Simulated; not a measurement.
Consider the redistribution: `[F][Ge]([Cl])([Cl])[Cl]` + `[SiH3][CH2][AlH][Br]` → `[SiH3][Ge]([Cl])([Cl])[Cl]` + `F[CH2][AlH][Br]`.

Program: an electronic-structure code. Geometries: PBE0-D4/def2-TZVP. ΔE: electronic, gas phase. CCSD(T)/CBS adds triple-zeta CCSD(T) − MP2 to the extrapolated MP2 energy (def2 sets, frozen cores). DFT in def2-TZVPP. B3LYP here is the variant with VWN-RPA as its local correlation; programs differ in this. For Br, Ge outer-core shells are correlated without core-valence functions, which leaves a few kJ/mol of doubt a bond. Scalar relativity is left out up to krypton. One conformer a species, not always the lowest.

| level | ΔE (kcal/mol) | difference from CCSD(T)/CBS |
| --- | --- | --- |
| PBE-D4 | 32.9 | -5.4 |
| r2SCAN-D4 | 37.9 | -0.4 |
| PBE0-D4 | 35.2 | -3.1 |
| B3LYP-D4 | 34.2 | -4.1 |
| ωB97X-V | 37.3 | -1.0 |
| ωB97M-V | 37.9 | -0.4 |
| B2PLYP | 37.7 | -0.6 |
| PBE | 32.9 | -5.4 |
| r2SCAN | 37.9 | -0.4 |
| PBE0 | 35.2 | -3.1 |
| B3LYP | 34.2 | -4.1 |
| HF/def2-TZVPP | 39.0 | 0.7 |
| MP2/def2-TZVPP | 42.5 | 4.2 |
| SCS-MP2/def2-TZVPP | 41.1 | 2.8 |
| CCSD/def2-TZVPP | 39.4 | 1.1 |
| CCSD(T)/def2-TZVPP | 39.6 | 1.3 |
| HF/def2-QZVPP | 39.5 | 1.2 |
| MP2/def2-QZVPP | 42.0 | 3.7 |
| SCS-MP2/def2-QZVPP | 40.8 | 2.5 |
| HF/CBS(def2) | 39.6 | 1.3 |
| MP2/CBS(def2) | 41.2 | 2.9 |
| CCSD/CBS(def2) | 38.1 | -0.2 |
| CCSD(T)/CBS | 38.3 | 0 |

Largest T1 diagnostic among the species: 0.010.

From PBE to PBE0 (25 % exact exchange), in def2-TZVPP and without D4, ΔE moves by +2.3 kcal/mol.

CCSD(T)/CBS has its own doubt, a few kJ/mol and more with outer-core shells, so smaller differences from it don't rank the levels.

Wall times of runs on species here (5 to 10 atoms): PBE-D4/def2-TZVPP single point (4 runs), 1.8 to 2.9 s each; r2SCAN-D4/def2-TZVPP single point (4 runs), 3.4 to 6.5 s each; MP2/def2-QZVPP single point (4 runs), 14 to 26 s each; CCSD(T)/def2-TZVPP single point (4 runs), 49 s to 4.2 min each. They ran on 2 to 4 threads of Arm Neoverse V1 or Intel Xeon Platinum 8581C (where recorded). Some hosts were shared, so the times are rough. The program was a development build.
